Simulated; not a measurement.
Input (r2SCAN0/def2-TZVPD):

Input:
```yaml
crystal:
  periodic: [false, false, false]
  atoms:
    - {symbol: In, position_ang: [0.00000000, 0.00000000, 0.00000000]}
    - {symbol: Cl, position_ang: [-0.00000000, -0.00000000, -2.22420788]}
    - {symbol: Cl, position_ang: [0.00000000, 0.00000000, 2.22420788]}
basis:
  gaussian:
    orbitals: def2-TZVPD
hamiltonian:
  xc: {name: r2SCAN0}
total_charge: 1
output: {forces: true}
```

Output:

```
WARN dft: RAYON_NUM_THREADS=1 ignored (pool sized by the plan → 1); use --threads N
Functional definition: r2SCAN0
integrals: 0.08 GiB planned
1129 factors; their error is unknown
mean field: 0.69 GiB planned
mean field evaluation 1: about -30208.9221 eV, gradient 4.1e1 eV
mean field evaluation 2: about -30204.6886 eV, gradient 6.0e1 eV
mean field evaluation 4: about -30213.2279 eV, gradient 1.4e0 eV
mean field evaluation 8: about -30213.3254 eV, gradient 1.8e-2 eV
mean field -30213.32535807 eV, -1110.3192275815 hartree, gradient 1.6e-5 eV, S^2 0.000000; 0 other end points of the search recorded, 0 dependent functions left out
the calculation of the forces begins
reference -30213.32536862 eV, -1110.3192279694 hartree; 27, 27 occupied and 121, 121 virtual orbitals, 1129 factors
Total energy: -30213.32536862 eV, -1110.3192279694 hartree
Atom 0 at     0.000000     0.000000     0.000000 Å, force     0.000000    -0.000000    -0.000000 eV/Å
Atom 1 at    -0.000000    -0.000000    -2.224208 Å, force     0.000000     0.000000     0.560388 eV/Å
Atom 2 at     0.000000     0.000000     2.224208 Å, force    -0.000000     0.000000    -0.560388 eV/Å
Dipole moment:     0.000000     0.000000    -0.000000 e Å
```
